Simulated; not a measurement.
A set of 12 reactions (redistribution), with CCSD(T)/CBS values in kJ/mol:

```json
{"reaction": "`F[CH2][GaH][SnH3]` + `F[CH2][SnH3]` → `[SnH3][CH2][SnH3]` + `F[CH2][GaH][F]`", "ΔE": "-149.1"}
{"reaction": "`[CH3][Sn-]1[O]C(C(F)(F)F)=CC(C(F)(F)F)=[O+]1` + `FB(F)Cl` → `[CH3][Sn][F]` + `F[B-]1(Cl)OC(C(F)(F)F)=CC(C(F)(F)F)=[O+]1`", "ΔE": "61.9"}
{"reaction": "`F[CH2][GaH][SnH3]` + `O=C[SiH2]Cl` → `F[CH2][GaH][SiH2]Cl` + `O=[CH][SnH3]`", "ΔE": "56.6"}
{"reaction": "`[F][Ti]([F])([SH])[Cl]` + `[F][Ti]([F])([Cl])[I]` → `[F][Ti]([SH])([Cl])[Cl]` + `[F][Ti]([F])([F])[I]`", "ΔE": "-0.1"}
{"reaction": "`C[O][Ge]([O]C)([O]C)[Se]C` + `N#C[Si](Cl)(Cl)Cl` → `C[O][Ge]([O]C)([O]C)[Si](Cl)(Cl)Cl` + `C[Se]C#N`", "ΔE": "107.0"}
{"reaction": "`FB(F)Cl` + `N#[C][GaH][Cl]` → `N#CB(F)Cl` + `[F][GaH][Cl]`", "ΔE": "62.1"}
{"reaction": "`F[SiH](Cl)O[SiH3]` + `BB(F)BF` → `B[Si](F)(Cl)O[SiH3]` + `FBBF`", "ΔE": "0.7"}
{"reaction": "`C[Si](F)(S)Cl` + `BCC[SiH3]` → `C[Si](F)([SiH3])S` + `BCCCl`", "ΔE": "154.7"}
{"reaction": "`C=[N][SbH][OH]` + `BN[SiH3]` → `[OH][SbH][NH][SiH3]` + `BN=C`", "ΔE": "8.7"}
{"reaction": "`[F][Sn]([F])([F])[F]` + `[SiH3]/C=C/Br` → `[F][Sn]([F])([F])[Br]` + `F/C=C/[SiH3]`", "ΔE": "-39.9"}
{"reaction": "`C[SiH2][CH2][AlH][SH]` + `CBNC[SiH3]` → `[SiH3]C[NH][AlH][SH]` + `CBC[SiH2]C`", "ΔE": "51.5"}
{"reaction": "`[NH2][SnH]([OH])[F]` + `CB(N)Cl` → `[NH2][SnH]([OH])[Cl]` + `CB(N)F`", "ΔE": "-76.4"}
```

Computed with an electronic-structure code on PBE0-D4/def2-TZVP structures; ΔE is electronic, products minus reactants. CCSD(T)/CBS adds triple-zeta CCSD(T) − MP2 to the extrapolated MP2 energy (def2 sets, frozen cores). This one scheme is used for every species. Double bonds are as drawn, so ΔE can hold a change between cis and trans. Functionals use def2-TZVPP. B3LYP here is the variant with VWN-RPA as its local correlation; programs differ in this. def2 core potentials past Kr. For Br, Ga, Ge, I, Sb, Se, Sn, Ti outer-core shells are correlated without core-valence functions, which leaves a few kJ/mol of doubt a bond. Scalar relativity is left out up to krypton. One conformer a species, not always the lowest.

**Question.** Give the mean, mean absolute and largest difference (level minus CCSD(T)/CBS, kJ/mol) for: PBE-D4, B3LYP-D4, B2PLYP, r2SCAN, PBE0, B3LYP, MP2/def2-TZVPP, SCS-MP2/def2-TZVPP, CCSD/def2-TZVPP, HF/def2-QZVPP, MP2/def2-QZVPP, SCS-MP2/def2-QZVPP, HF/CBS(def2), MP2/CBS(def2). (Best estimate.)

**Answer.** The program gave:
```csv
level,mean,mean absolute,largest
PBE-D4,-4.9,10.8,-24.4
B3LYP-D4,-2.8,6.4,17.5
B2PLYP,-1.1,2.5,-5.7
r2SCAN,-2.7,5.6,11.0
PBE0,-3.3,8.0,20.3
B3LYP,-2.6,7.0,20.9
MP2/def2-TZVPP,1.0,4.9,-18.3
SCS-MP2/def2-TZVPP,0.6,3.9,-12.2
CCSD/def2-TZVPP,-0.3,1.6,-5.0
HF/def2-QZVPP,-0.4,6.9,-18.4
MP2/def2-QZVPP,1.2,5.3,-17.9
SCS-MP2/def2-QZVPP,0.7,4.2,-12.5
HF/CBS(def2),-0.4,6.7,-18.0
MP2/CBS(def2),1.4,5.1,-15.7
```

The largest T1 diagnostic in the set is 0.026, for `[F][Ti]([SH])([Cl])[Cl]` (customary mark 0.02).

CCSD(T)/CBS is a level of theory with its own doubt, and the functionals carry their triple-zeta basis error, so these figures describe this set and don't rank the functionals.

Wall times of runs on species here (4 to 21 atoms): PBE-D4/def2-TZVPP single point (46 runs), 1.1 to 8 s each on 2 to 11 threads, plus one NVIDIA H100 GPU for 4 of the runs; PBE0-D4/def2-TZVPP single point (46 runs), 1 to 9.5 s each on 2 to 11 threads, plus one NVIDIA H100 GPU for 4 of the runs; CCSD(T)/def2-QZVPP single point (3 runs), 4.3 to 16 s each on one NVIDIA H100 GPU, with 2 threads; MP2/def2-QZVPP single point (43 runs), 4.9 to 55 s each on 2 to 11 threads, plus one NVIDIA H100 GPU for 4 of the runs; PBE0-D4/def2-TZVP vibrational analysis (33 runs), 17 s to 6.9 min each on 2 to 4 threads; CCSD(T)/def2-TZVPP single point (46 runs), 2.4 s to 16 min each on 2 to 11 threads, plus one NVIDIA H100 GPU for 8 of the runs. They ran on various AMD EPYC, Arm Neoverse and Intel Xeon processors (where recorded). Some hosts and some GPUs were shared, and the program was a development build.
